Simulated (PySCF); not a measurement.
Species: C₅H₅BrNP.
Cartesian coordinates in Å at the PBE0-D3(BJ)/def2-SVP level; atoms count from 1:
```
atom  x, y, z in Å
C1    -1.914   -1.095   -0.371
C2    -1.293    0.086   -0.350
N3     0.057    0.309   -0.031
C4     0.905   -0.662    0.455
C5     2.173   -0.215    0.681
P6     2.370    1.502    0.284
C7     0.704    1.516   -0.169
Br8   -0.200    3.017   -0.819
H9    -1.422   -2.045   -0.154
H10   -2.974   -1.125   -0.624
H11   -1.826    1.005   -0.594
H12    0.509   -1.661    0.628
H13    2.962   -0.857    1.074
```

Computed with PySCF at PBE0/pcSseg-1 and wB97X-D/def2-SVPD, non-relativistic, on one gas-phase PBE0-D3(BJ)/def2-SVP geometry that isn't relaxed in the solvent. The solvent is an IEF-PCM continuum (cavity from Bondi-type radii × 1.2). Specific hydrogen bonds and non-electrostatic terms are outside this model. Spin–orbit coupling is left out although an atom past zinc is present.

Gas phase at PBE0/pcSseg-1: HOMO -6.43 eV, LUMO -1.36 eV, dipole 2.91 D.

Q: What does the continuum do to the energy, the frontier levels and the dipole at PBE0/pcSseg-1 in chloroform?

A: 
| solvent | ε | E(solvent) − E(gas) (kcal/mol) | polarisation term (kcal/mol) | distortion of the solute (kcal/mol) | HOMO (eV) | LUMO (eV) | dipole (D) |
| --- | --- | --- | --- | --- | --- | --- | --- |
| chloroform | 4.711 | -3.02 | -3.44 | 0.42 | -6.46 | -1.31 | 3.83 |

The polarisation term is half the interaction of the solute with the surface charges that it induces; the rest is the cost of distorting the solute's density. The sum is the electrostatic part of solvation alone.

Q: Which radius a makes the point-dipole formula ΔE = −[(ε − 1)/(2ε + 1)]·μ²/a³ give the value in chloroform, with the gas-phase dipole?

A: μ = 1.146 au and |ΔE| = 0.00481 Eh give a = 2.43 Å; the farthest nucleus lies 3.26 Å from the centroid of the nuclei, so such a sphere wouldn't even hold the nuclei. The formula assumes a rigid point dipole at the centre of a sphere.

Q: Give the dipole vector in the frame of the coordinates (D, pointing from negative to positive charge), gas and chloroform.

A: Gas (-1.91, -2.19, 0.06), solvent (-2.53, -2.87, 0.06). Its length changes by +31 % and its direction by less than 1°.

Q: Which Hirshfeld charges (PBE0/pcSseg-1) respond most in chloroform (means over atoms taken as equivalent)?

A: 
```tsv
atoms	environment	gas (e)	solvent (e)	change
P6	phosphorus bonded to 2 C	+0.021	-0.010	-0.031
H12	aromatic hydrogen	+0.061	+0.070	+0.009
H9	vinylic hydrogen	+0.051	+0.059	+0.008
H10	vinylic hydrogen	+0.058	+0.064	+0.006
C1	terminal =CH2 carbon	-0.108	-0.102	+0.006
H13	aromatic hydrogen	+0.052	+0.057	+0.005
```

Q: How do the nuclear quadrupole coupling constants eQVzz/h respond in chloroform?

A: 
```csv
nucleus,Q (barn),gas (MHz),solvent (MHz),η gas,η solvent
14N at N3,0.02044,-2.72,-2.61,0.19,0.21
79Br at Br8,0.313,595.27,593.81,0.02,0.03
```

Gas phase at wB97X-D/def2-SVPD: HOMO -8.15 eV, LUMO 0.25 eV, dipole 2.93 D.

Q: What does the continuum do to the energy, the frontier levels and the dipole at wB97X-D/def2-SVPD in chloroform?

A: 
| solvent | ε | E(solvent) − E(gas) (kcal/mol) | polarisation term (kcal/mol) | distortion of the solute (kcal/mol) | HOMO (eV) | LUMO (eV) | dipole (D) |
| --- | --- | --- | --- | --- | --- | --- | --- |
| chloroform | 4.711 | -2.90 | -3.37 | 0.47 | -8.16 | 0.30 | 3.90 |

Q: How does the static polarisability (wB97X-D/def2-SVPD, frozen core, with the continuum's full static response) change?

A: 
| medium | isotropic (au) | principal values (au) | ⟨r²⟩ of the electrons (bohr²) |
| --- | --- | --- | --- |
| gas | 115.2 | 70.1, 127.6, 147.8 | 1631.2 |
| chloroform | 151.5 | 90.6, 166.4, 197.4 | 1630.0 |

The isotropic value in chloroform is 1.32 times the gas-phase one; no cavity-field correction is applied. ⟨r²⟩ is taken about the centre of nuclear charge.

Time: 30 s; peak memory 0.95 GiB. Hardware: one thread, Arm Neoverse V1 (aarch64), shared host. This is the whole shielding run at PBE0/pcSseg-1 in chloroform, SCF included.

Note: wB97X-D ran without an empirical dispersion term, which enters the total energy and its gradient alone.
